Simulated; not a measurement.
Saddle point of C$_{2}$H$_{10}$OSi, closed shell (CH₆Si ([CH3][SiH3]) + CH₄O ([CH3][OH]) → C₂H₈OSi (CO[SiH2]C) + H₂; bonds formed: Si1–O7, H2–H6; bonds broken: Si1–H2, H6–O7), PBE0-D4/def2-TZVP structure:

```xyz
14
angstrom
Si -0.5555 0.0427 -0.4895
H -0.4118 1.6299 0.2875
H -0.1527 -1.3662 -0.8679
H -0.4731 0.7368 -1.8046
C -2.2588 -0.2051 0.2406
H 0.5929 1.1414 0.6375
O 0.9695 0.1071 0.5792
C 2.2764 -0.2479 0.1350
H -2.1597 -0.5591 1.2710
H -2.8287 0.7247 0.2591
H -2.8069 -0.9670 -0.3198
H 2.6731 0.5144 -0.5395
H 2.9273 -0.3517 1.0031
H 2.2081 -1.2000 -0.3915
```

Energies are electronic, without zero-point energy. Barriers and step energies count from the start structure reached by relaxing down the imaginary mode; all methods use the PBE0-D4 structures, on which another method's saddle can fall below an end. Basis: def2-TZVPP, with def2-QZVPP for the basis limit; cores frozen in the correlated methods. B3LYP uses VWN-RPA correlation. Extrapolation: Hartree–Fock as exp(−7.88 √X), correlation as X^−2.97.

| method | barrier (kJ/mol) | step energy (kJ/mol) |
| --- | --- | --- |
| SPW92 | 95.1 | -57.6 |
| PBE-D4 | 130.0 | -58.6 |
| BLYP-D4 | 144.6 | -68.3 |
| r2SCAN-D4 | 137.7 | -68.4 |
| B97M-V | 146.1 | -65.1 |
| PBE0-D4 | 143.9 | -59.1 |
| B3LYP-D4 | 154.3 | -67.4 |
| r2SCAN0-D4 | 147.8 | -66.7 |
| BHLYP-D4 | 170.4 | -68.3 |
| CAM-B3LYP-D4 | ? | -67.6 |
| wB97X-V | ? | -64.4 |
| wB97M-V | 151.7 | -65.8 |
| B2PLYP | 158.9 | -68.2 |
| PBE-QIDH | 152.5 | -64.8 |
| RPA on PBE | 162.2 | -64.0 |
| HF | 218.8 | -65.7 |
| MP2 | ? | -73.1 |
| CCSD | 169.8 | -64.1 |
| CCSD(T) | 159.9 | -65.5 |

Problem. Fill in the withheld barriers. (An estimate is asked for; the value comes from the calculation.)

Solution. Computed: CAM-B3LYP-D4 155.5; wB97X-V 157.0; MP2 152.2 kJ/mol. Each is the energy of the saddle less that of the start structure, by the same method.

For comparison, the barrier by CCSD(T) at an estimated basis limit (MP2 extrapolated from triple and quadruple zeta, plus CCSD(T) − MP2 in triple zeta) is 157.3 kJ/mol.

T1 diagnostic: at most 0.012.

Labels in which every atom is bracketed show which atoms are joined, not bond orders.

For scale, one of the runs: CCSD(T)/def2-TZVPP, 275 basis functions, launched by `dft run in.yaml --threads 8 --pin off --events-out ev --progress --plain --max-ram 19148MiB`. The run took 32 s on 8 CPU threads of an AMD EPYC 9R45 (shared host), with 7.5 GiB of host memory at its peak.
